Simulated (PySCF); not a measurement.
What settings do to a single point of [Gd(H2S)2]3+

The sound run of [Gd(H2S)2]3+ (singlet in the valence; each metal's 4f electrons, 7 of them, lie in its core potential, out of spins and levels) uses PySCF 2.14.0, RKS TPSS, Gd lcecp-1-SVP with ECP53, S def2-SVP, H def2-SVP; non-relativistic Hamiltonian with scalar-relativistic core potentials where named; density fitting; no spin-orbit coupling, grid (50, 194), threshold 1e-8 Eh and 55 cycles, at the relaxed geometry:

```xyz
7

Gd   -1.3400    0.0000    0.0000
S     0.3624    0.1125    2.2716
H     1.0206    1.3209    2.2850
H    -0.4109    0.3229    3.3915
S     0.3624   -0.1125   -2.2716
H     1.0206   -1.3209   -2.2850
H    -0.4109   -0.3229   -3.3915
```

There Gd1 has a Mulliken charge of 1.93 e and the dipole about the centre of mass is 0.19 D. Each run below changes one thing and starts from free metal ions and neutral atoms unless it says otherwise; with 55 cycles, smearing, a level shift and second-order steps follow where DIIS fails, and their cycles count. Energy shifts count from the sound run. On f atoms grids over 110 angular points are at least (60, 302).

```csv
change,outcome,cycles,energy shift (eV),largest force component (eV/Å),charge on Gd1 (e),dipole about the centre of mass (D)
"spin (2S) set to 1, limit 94 cycles",refused,–,–,–,–,–
all coordinates × 1.05,converged,11,0.29,1.24,1.95,0.12
```

Task: One further run converged with energy shift (eV) -0.10, largest force component (eV/Å) 0.12, charge on Gd1 (e) 1.93, dipole about the centre of mass (D) 0.19. Which change was it?
A. threshold 0.001
B. start from a density of up to 30 smeared cycles (not counted)
C. grid (30, 86)

Result: C.

Task: And the other changes listed?

Result: 
| change | outcome | cycles | energy shift (eV) | largest force component (eV/Å) | charge on Gd1 (e) | dipole about the centre of mass (D) |
| --- | --- | --- | --- | --- | --- | --- |
| start from a density of up to 30 smeared cycles (not counted) | converged | 8 | 0.0000 | 0.02 | 1.93 | 0.19 |
| threshold 0.001 | converged | 7 | 0.0002 | 0.02 | 1.93 | 0.16 |

Forces carry noise of the integration grid, about 0.01 to 0.03 eV/Å.

No frequency check is given that shows the relaxed geometry to be a minimum. An lcecp potential fixes the number of 4f electrons, so in runs with it no electron can move into or out of that shell.

Time and hardware: 6 of the runs behind this (PySCF; inputs of 7 atoms) took 3.2 s to 3.7 min of wall time each (median 4.7 s), on 2 threads of Arm Neoverse V1. The hosts were shared with other jobs.
